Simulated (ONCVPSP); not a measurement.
# Logarithmic derivatives: indium (In), ONCV

ONCVPSP 4.0.1 input, shortened (lines: element, Z, core and valence counts, functional; n l f; lmax; l rc ep ncon nbas qcut; lloc lpopt rc5 dvloc0; l nproj debl; icmod fcfact rcfact), LDA (Perdew-Wang 92), scalar-relativistic:

```
  In 49.00    6    4  -001012      upf
    1    0    2.00
    2    0    2.00
    2    1    6.00
    3    0    2.00
    3    1    6.00
    3    2   10.00
    4    0    2.00
    4    1    6.00
    4    2   10.00
    5    0    2.00
    2
    0    1.55    0.00    4    8    8.20
    1    1.05    0.00    4    8    8.60
    2    1.20    0.00    5    9    6.90
    4    5    0.70    4.00
    0    2    3.70
    1    1    0.70
    2    3    2.90
    3    3.50    1.05
```

The phase is arctan(r·R′/R) of the radial function R(r), unwrapped; energies in Ha, scanned from -6 to 5 Ha. A pole is an energy at which the radial function vanishes at the test radius. The pseudo phase is shifted by a multiple of π to meet the all-electron one at the reference energy, and phase errors are pseudo minus all-electron; the curves can meet again beyond the range given. Levels narrower than the energy grid can be missing from the lists of poles.

**Question.** For each channel, where are the poles, and over which energies does the pseudopotential scatter like the atom?

**Answer.**

```json
{"channel": "s", "radius (bohr)": "1.57", "reference energy (Ha)": "-0.56", "poles, all-electron": "-4.42", "poles, pseudo": "-4.42", "unbroken range about the reference energy with phases within 0.05 rad": "the whole range", "phase error 1 Ha above the reference energy (rad)": "+0.006"}
{"channel": "p", "radius (bohr)": "1.07", "reference energy (Ha)": "-3.15", "poles, all-electron": "0.73", "poles, pseudo": "0.29", "unbroken range about the reference energy with phases within 0.05 rad": "below 1.4", "phase error 1 Ha above the reference energy (rad)": "-0.002"}
{"channel": "d", "radius (bohr)": "1.22", "reference energy (Ha)": "-0.96", "poles, all-electron": "1.78", "poles, pseudo": "1.78", "unbroken range about the reference energy with phases within 0.05 rad": "the whole range", "phase error 1 Ha above the reference energy (rad)": "+0.000"}
```

Note: ghosts flagged at negative energy: d at -1864.7 eV, s at -13.4 eV; no localised positive-energy state flagged. A true bound ghost makes a file unfit for plane-wave use.

Phases in the d channel:

```json
{"E (Ha)": "-5.96", "all-electron": "1.172", "pseudo": "1.172"}
{"E (Ha)": "-5.68", "all-electron": "1.152", "pseudo": "1.151"}
{"E (Ha)": "-5.40", "all-electron": "1.128", "pseudo": "1.128"}
{"E (Ha)": "-5.12", "all-electron": "1.100", "pseudo": "1.100"}
{"E (Ha)": "-4.84", "all-electron": "1.068", "pseudo": "1.068"}
{"E (Ha)": "-4.56", "all-electron": "1.029", "pseudo": "1.029"}
{"E (Ha)": "-4.28", "all-electron": "0.982", "pseudo": "0.982"}
{"E (Ha)": "-4.00", "all-electron": "0.924", "pseudo": "0.924"}
{"E (Ha)": "-3.72", "all-electron": "0.851", "pseudo": "0.851"}
{"E (Ha)": "-3.44", "all-electron": "0.757", "pseudo": "0.757"}
{"E (Ha)": "-3.16", "all-electron": "0.634", "pseudo": "0.634"}
{"E (Ha)": "-2.88", "all-electron": "0.471", "pseudo": "0.471"}
{"E (Ha)": "-2.60", "all-electron": "0.258", "pseudo": "0.258"}
{"E (Ha)": "-2.32", "all-electron": "-0.004", "pseudo": "-0.004"}
{"E (Ha)": "-2.04", "all-electron": "-0.292", "pseudo": "-0.292"}
{"E (Ha)": "-1.76", "all-electron": "-0.563", "pseudo": "-0.563"}
{"E (Ha)": "-1.48", "all-electron": "-0.788", "pseudo": "-0.787"}
{"E (Ha)": "-1.20", "all-electron": "-0.961", "pseudo": "-0.961"}
{"E (Ha)": "-0.92", "all-electron": "-1.093", "pseudo": "-1.093"}
{"E (Ha)": "-0.64", "all-electron": "-1.194", "pseudo": "-1.194"}
{"E (Ha)": "-0.36", "all-electron": "-1.273", "pseudo": "-1.273"}
{"E (Ha)": "-0.08", "all-electron": "-1.336", "pseudo": "-1.336"}
{"E (Ha)": "0.20", "all-electron": "-1.387", "pseudo": "-1.387"}
{"E (Ha)": "0.48", "all-electron": "-1.431", "pseudo": "-1.431"}
{"E (Ha)": "0.76", "all-electron": "-1.468", "pseudo": "-1.468"}
{"E (Ha)": "1.04", "all-electron": "-1.500", "pseudo": "-1.500"}
{"E (Ha)": "1.32", "all-electron": "-1.529", "pseudo": "-1.529"}
{"E (Ha)": "1.60", "all-electron": "-1.555", "pseudo": "-1.555"}
{"E (Ha)": "1.88", "all-electron": "-1.579", "pseudo": "-1.579"}
{"E (Ha)": "2.16", "all-electron": "-1.602", "pseudo": "-1.602"}
{"E (Ha)": "2.44", "all-electron": "-1.624", "pseudo": "-1.624"}
{"E (Ha)": "2.72", "all-electron": "-1.645", "pseudo": "-1.645"}
{"E (Ha)": "3.00", "all-electron": "-1.666", "pseudo": "-1.666"}
{"E (Ha)": "3.28", "all-electron": "-1.687", "pseudo": "-1.687"}
{"E (Ha)": "3.56", "all-electron": "-1.708", "pseudo": "-1.708"}
{"E (Ha)": "3.84", "all-electron": "-1.731", "pseudo": "-1.730"}
{"E (Ha)": "4.12", "all-electron": "-1.754", "pseudo": "-1.754"}
{"E (Ha)": "4.40", "all-electron": "-1.779", "pseudo": "-1.779"}
{"E (Ha)": "4.68", "all-electron": "-1.806", "pseudo": "-1.806"}
{"E (Ha)": "4.96", "all-electron": "-1.837", "pseudo": "-1.837"}
```

Run time: the ONCVPSP run behind this needed 3.6 s of wall time on one thread (processor not recorded).
